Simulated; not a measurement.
Consider the ligand exchange at a Zn–S bond: `[NH2][Zn][SH]` + HBr → `[NH2][Zn][Br]` + H₂S.

Isolated molecules relaxed with PBE0-D4/def2-TZVP; ΔE leaves out vibrations. CCSD(T)/CBS is the MP2 limit (def2-TZVPP, def2-QZVPP) plus CCSD(T) − MP2 in def2-TZVPP, frozen cores. This one scheme is used for every species. Functionals use def2-TZVPP. For Br outer-core shells are correlated without core-valence functions, which leaves a few kJ/mol of doubt a bond. Scalar relativity is left out up to krypton. One conformer a species, not always the lowest.

`[NH2][Zn][SH]`:

```xyz
6

N     1.224   -0.639    0.643
Zn   -0.052    0.126   -0.395
S    -1.440    1.027   -1.778
H     1.617   -0.087    1.392
H     1.054   -1.573    0.988
H    -2.405    1.145   -0.849
```

HBr:

```xyz
2

Br   -0.051    0.436    0.559
H     0.051   -0.436   -0.559
```

`[NH2][Zn][Br]`:

```xyz
5

N     0.718   -0.574   -0.401
Zn   -0.628    0.531    0.114
Br   -2.305    1.929    0.572
H     1.641   -0.328   -0.067
H     0.574   -1.558   -0.218
```

H₂S:

```xyz
3

S     0.289   -0.295   -0.462
H    -0.919   -0.419    0.108
H     0.630    0.714    0.354
```

```json
{"species": "`[NH2][Zn][SH]`", "BLYP-D4 energy (Eh)": "-2234.29995"}
{"species": "HBr", "BLYP-D4 energy (Eh)": "-2574.78294"}
{"species": "`[NH2][Zn][Br]`", "BLYP-D4 energy (Eh)": "-4409.70019"}
{"species": "H₂S", "BLYP-D4 energy (Eh)": "-399.40067"}
```

(1) Work out ΔE.

Largest T1 diagnostic among the species: 0.015.

Results:

(1) ΔE = (-4409.70019) + (-399.40067) − (-2234.29995) − (-2574.78294) = -0.01797 Eh = -47.2 kJ/mol. CCSD(T)/CBS gives -54.8 kJ/mol.

At CCSD(T), def2-SVP lies −9.6 kJ/mol from the extrapolated value and def2-TZVPP +2.2 kJ/mol. From r2SCAN to r2SCAN0 (25 % exact exchange), in def2-TZVPP and without D4, ΔE moves by −4.6 kJ/mol. In def2-TZVPP, CCSD(T) changes the Hartree–Fock value by +21.3 kJ/mol (the triples alone add +3.0 kJ/mol) and MP2 by +23.0 kJ/mol.

Wall times of runs on species here (2 to 6 atoms): CCSD(T)/def2-SVP single point (2 runs), 0.15 to 0.45 s each on 2 threads; CCSD(T)/def2-TZVPP single point (2 runs), 0.3 to 0.89 s each on 2 threads; BLYP-D4/def2-TZVPP single point (4 runs), 0.2 to 1.9 s each on 2 to 4 threads; PBE0-D4/def2-TZVP relaxation (4 runs), 0.6 to 26 s each on 2 to 4 threads; CCSD(T)/def2-QZVPP single point (2 runs), 6.5 to 8 s each on 2 threads; PBE0-D4/def2-TZVP vibrational analysis (4 runs), 2.9 to 88 s each on 2 to 4 threads. They ran on AMD EPYC 7R13 or Arm Neoverse V2 (where recorded). Some hosts were shared with other jobs. The program was a development build.
